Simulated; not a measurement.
Compare A (`CC#C[O][GeH3]`) with its isomer B (`[CH3][GeH]1[CH]=[C]1O`).

Computed with an electronic-structure code on PBE0-D4/def2-TZVP structures; ΔE is electronic, products minus reactants. CCSD(T)/CBS adds triple-zeta CCSD(T) − MP2 to the extrapolated MP2 energy (def2 sets, frozen cores). Functionals use def2-TZVPP. B3LYP here is the variant with VWN-RPA as its local correlation; programs differ in this. For Ge outer-core shells are correlated without core-valence functions, which leaves a few kJ/mol of doubt a bond. Scalar relativity is left out up to krypton. One conformer a species, not always the lowest.

Problem. Which isomer does CCSD(T)/CBS put lower? Give the gap. (Estimate.)

Solution. Computed: A, by 2.4 kcal/mol.

Problem. Give E(B) − E(A) in kcal/mol with MP2/def2-TZVPP, B3LYP, ωB97M-V, B3LYP-D4, r2SCAN-D4, B2PLYP, CCSD(T)/def2-TZVPP. (Estimate.)

Solution. The program gave: MP2/def2-TZVPP 3.4, B3LYP 8.1, ωB97M-V 3.9, B3LYP-D4 7.3, r2SCAN-D4 2.2, B2PLYP 7.0, CCSD(T)/def2-TZVPP 3.9. None reverses the order clearly.

Largest T1 diagnostic: 0.012.

The D4 term adds −0.8 kcal/mol with B3LYP and −0.4 kcal/mol with PBE0; it sums over pairs of atoms, weighted by their polarisabilities, and B3LYP, whose exchange is more repulsive, gets the larger term. In def2-TZVPP, CCSD(T) changes the Hartree–Fock value by −12.4 kcal/mol (the triples alone add −1.7 kcal/mol) and MP2 changes it by −12.8 kcal/mol.

Wall-clock times of runs on species here (11 atoms): PBE0-D4/def2-TZVPP single point (2 runs), 3.3 s each; r2SCAN-D4/def2-TZVPP single point (2 runs), 5.5 s each; wB97M-V/def2-TZVPP single point (2 runs), 12 to 13 s each; CCSD(T)/def2-TZVPP single point (2 runs), 4 to 4.4 min each. They ran on 4 threads of Arm Neoverse V1. The hosts were shared, so the times are rough. The program was a development build.
